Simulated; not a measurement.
Calculated with an electronic-structure code (gas phase, PBE0-D4/def2-TZVP geometries, no zero-point term in ΔE). CBS: MP2 limit from def2 TZ/QZ plus the TZ coupled-cluster correction, frozen cores. Functionals use def2-TZVPP. B3LYP here is the variant with VWN-RPA as its local correlation; programs differ in this. Scalar relativity is left out up to krypton. One conformer a species, not always the lowest.

Consider the ligand exchange at a B–C bond: `B[CH](C)[ZnH]` + `[OH][Al]([OH])[F]` → `B[O][Al]([OH])[F]` + `C[CH2][ZnH]`.

```csv
level,ΔE (kJ/mol),difference from CCSD(T)/CBS
PBE-D4,-67.9,9.0
PBE0-D4,-72.4,4.5
B3LYP-D4,-87.1,-10.2
ωB97X-V,-84.7,-7.8
ωB97M-V,-79.4,-2.5
B2PLYP,-87.2,-10.3
PBE,-70.5,6.4
r2SCAN,-75.6,1.3
B3LYP,-91.4,-14.5
HF/def2-TZVPP,-113.3,-36.4
SCS-MP2/def2-TZVPP,-83.7,-6.8
HF/def2-QZVPP,-113.9,-37.0
MP2/def2-QZVPP,-75.7,1.2
SCS-MP2/def2-QZVPP,-83.6,-6.7
HF/CBS(def2),-114.0,-37.1
CCSD/CBS(def2),-82.8,-5.9
CCSD(T)/CBS,-76.9,0
```

Largest T1 diagnostic among the species: 0.014.

From PBE to PBE0 (25 % exact exchange), in def2-TZVPP and without D4, ΔE moves by −4.1 kJ/mol. In def2-TZVPP, CCSD(T) changes the Hartree–Fock value by +35.9 kJ/mol (the triples alone add +5.9 kJ/mol) and MP2 changes it by +37.5 kJ/mol. The D4 term adds +4.3 kJ/mol with B3LYP and +2.2 kJ/mol with PBE0; it sums over pairs of atoms, weighted by their polarisabilities, and B3LYP, whose exchange is more repulsive, gets the larger term.

CCSD(T)/CBS has its own doubt, a few kJ/mol, so smaller differences from it don't rank the levels.

Wall-clock times of runs on species here (6 to 11 atoms): PBE-D4/def2-TZVPP single point (4 runs), 1.8 to 3 s each on 2 to 4 threads; B97M-V/def2-TZVPP single point (3 runs), 6.5 to 11 s each on 2 to 4 threads; MP2/def2-QZVPP single point (2 runs), 11 to 21 s each on 2 threads; PBE0-D4/def2-TZVP vibrational analysis (3 runs), 71 s to 2.1 min each on 2 to 4 threads. They ran on Arm Neoverse V1 or Arm Neoverse V2 (where recorded). Some hosts were shared with other jobs. The program was a development build.
